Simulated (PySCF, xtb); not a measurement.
C3H2F2O, SMILES FC1(F)C=CO1.

Harmonic wavenumbers (cm⁻¹) from GFN2-xTB (xtb) at its own minimum, in rising order: 198, 333, 431, 491, 605, 705, 710, 849, 935, 964, 1026, 1049, 1104, 1212, 1269, 1632, 3167, 3230.

**Question.** What does B3LYP-D3(BJ)/def2-SVP (PySCF) give at its own minimum? (An estimate is asked for; the answer gives what the named calculation found.)

**Answer.** 239, 358, 480, 519, 643, 701, 755, 864, 929, 984, 1081, 1107, 1248, 1296, 1349, 1647, 3248, 3306. Paired by order, the mean absolute difference is 48 cm⁻¹ and the zero-point energies are 28.5 and 29.7 kcal/mol.
